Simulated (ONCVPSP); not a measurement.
At (Z = 85): one change to an ONCV potential, before and after

| Item | Value |
| --- | --- |
| Element | astatine |
| Generator | ONCVPSP 4.0.1 |
| Type | optimised norm-conserving Vanderbilt (ONCV) |
| Functional | PW91 |
| Relativity | scalar-relativistic |
| Frozen core | [Xe] 4f14 5d10 |
| Valence charge | 7 |
| Reference configuration | 6s2 6p5 |
| Partial waves | 6s: rc 1.85 bohr, ncon 3, nbas 7, qcut 3.3 1/bohr, 1 projector; 6p: rc 1.90 bohr, ncon 3, nbas 6, qcut 3.6 1/bohr, 2 projectors, debl 0.9 Ha; d scattering state at 0.19 Ha: rc 2.00 bohr, ncon 3, nbas 6, qcut 4 1/bohr, 2 projectors, debl 0.8 Ha |
| Local potential | polynomial inside 1.80 bohr (lpopt 5, dvloc0 0 Ha) |
| Core correction | Teter function, fcfact 2, rcfact 1.65 |

Change: p: debl 3.6.

Cutoffs: the cutoffs (Ha) at which the residual kinetic energy of the hardest occupied pseudo-wave falls to 1 and 0.1 mHa per electron; they do not see the model core or the augmentation charge, which bear on the density cutoff. Errors are all-electron minus pseudo energies relative to the spin-unpolarised reference configuration.

How do hardness, ghosts and transferability respond?

The potential gets neither clearly harder nor softer (32 Ha and 53 Ha → 32 Ha and 53 Ha); both files keep a bound ghost (d, s); the errors of the 3 common tests hardly move; the range in which the p phases agree widens (upper end 2.4 → 4.4).

```csv
quantity,base,changed
"cutoff, loose",32 Ha,32 Ha
"cutoff, tight",53 Ha,53 Ha
bound ghosts,"s, d","s, d"
GHOST(+) flags under 300 eV,p at 70.2 eV,p at 122.8 eV
tests with a reliable result,3 of 4,3 of 4
"error for 6s2 6p4, meV [ΔE 10.54 eV]",-30,-29
"error for 6s2 6p3, meV [ΔE 29.32 eV]",-152,-150
"error for 6s2 6p2, meV [ΔE 57.03 eV]",-430,-427
s: phases at 1.88 bohr within 0.05 rad from the reference energy up to (Ha; the scan ends near 5),3.2,3.2
p: phases at 1.93 bohr within 0.05 rad from the reference energy up to (Ha; the scan ends near 5),2.4,4.4
d: phases at 2.03 bohr within 0.05 rad from the reference energy up to (Ha; the scan ends near 5),to the end of the scan,to the end of the scan
"rms error of d²Exc/dni dnj with the model core, mHa",1.22,1.22
```

 A true bound ghost makes a file unfit for plane-wave use even where its test errors are small: the radial tests pick states by their node count and pass the ghost by.

Of two timed runs behind this, the shorter needed 5.8 s of wall time and the longer 6.2 s, on one thread (processor not recorded).
